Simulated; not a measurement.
Ideal-gas functions of CH$_{3}$BClN, SMILES `B/N=C\Cl` at 800 K and 1 bar, from a frequency run at PBE0-D4/def2-TZVP.

Molar mass 75.31 g/mol, point group Cs (symmetry number 1), electronic degeneracy 1, moments of inertia 16.816, 170.775, 183.152 u Å². Harmonic wavenumbers (cm⁻¹, unscaled): 114, 276, 451, 501, 760, 906, 914, 965, 1053, 1242, 1342, 1952, 2583, 2668, 3151.

Use S(trans) = R[1.5 ln M + 2.5 ln T − 1.1517]; rotational temperatures θ = 24.2544 K / I; S(rot) = R[ln(√π/σ · √(T³/θAθBθC)) + 1.5]; for each mode x = 1.438777 ν̃/T, S = R[x/(eˣ − 1) − ln(1 − e⁻ˣ)] and H = RT x/(eˣ − 1); 1 cm⁻¹ = 0.0119627 kJ/mol; R = 8.31446 J/(mol·K).

Q: By hand: the entropy, in J/(mol·K).

A: Translation 183.3. Rotation: θ = 1.4423, 0.142, 0.1324 K, giving 115.6. Vibration, mode by mode: 21.50, 14.22, 10.28, 9.46, 6.33, 5.12, 5.06, 4.70, 4.15, 3.17, 2.75, 1.15, 0.45, 0.40, 0.19, in all 88.9. Electronic 0.0. Sum 387.8 J/(mol·K).

Q: By hand: H − E and G − E in kJ/mol, counted from the electronic energy.

A: Zero-point energy ½ × 18878 × 0.0119627 = 112.9; thermal vibration 37.4; translation, rotation and pV give 4 RT = 26.6. H − E = 176.9 kJ/mol, and G − E = 176.9 − 800 × 387.8/1000 = -133.3 kJ/mol.

Vibration gives 23 % of the entropy, 21.5 J/(mol·K) of it from the mode under 150 cm⁻¹: soft modes count most, and the harmonic formula is weakest for them.

Wall times of runs on this molecule (7 atoms): PBE0-D4/def2-TZVP relaxation, 25 s; PBE0-D4/def2-TZVP vibrational analysis, 62 s. They ran on 2 threads of Intel Xeon Platinum 8559C. The hosts were shared, so the times are rough. The program was a development build.
